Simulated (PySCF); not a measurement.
H2O2, charge +1, doublet, geometry from GFN2-xTB (a state made from the parent by changing its charge; the spin is typed, not shown lowest).

PySCF was given this input:
```python
from pyscf import gto, scf, cc

mol = gto.Mole()
mol.atom = '''
    O     0.000290    0.645224   -0.012142
    O    -0.000290   -0.645224    0.012142
    H     0.943111    0.994035   -0.033962
    H    -0.943111   -0.994035    0.033962
'''
mol.basis = '6-31g**'
mol.charge = 1
mol.spin = 1
mol.verbose = 4
mol.build()

mf = scf.UHF(mol)
mf.kernel()

mycc = cc.CCSD(mf)
mycc.diis_space = 10
mycc.kernel()
et = mycc.ccsd_t()
print('E(CCSD(T)) = %.10f' % (mycc.e_tot + et))
```

**Question.** What SCF-reference <S^2> does CCSD(T)/6-31G** (PySCF) give?

**Answer.** 0.767

**Question.** What is the computed SCF-reference Mulliken (on the basis functions themselves) charges in atom order (CCSD(T)/6-31G**)?

**Answer.** O1 -0.02, O2 -0.02, H3 0.52, H4 0.52

**Question.** Give the SCF-reference HOMO energy at the level CCSD(T)/6-31G**.

**Answer.** -24.07 eV

**Question.** What coupled-cluster correlation energy (without the perturbative part) does CCSD(T)/6-31G** give?

**Answer.** -0.3700 Eh

**Question.** What is the computed nuclear repulsion energy (CCSD(T)/6-31G**)?

**Answer.** 39.3287 Eh

These values belong to the state on which the SCF converged, which isn't shown to be the lowest.
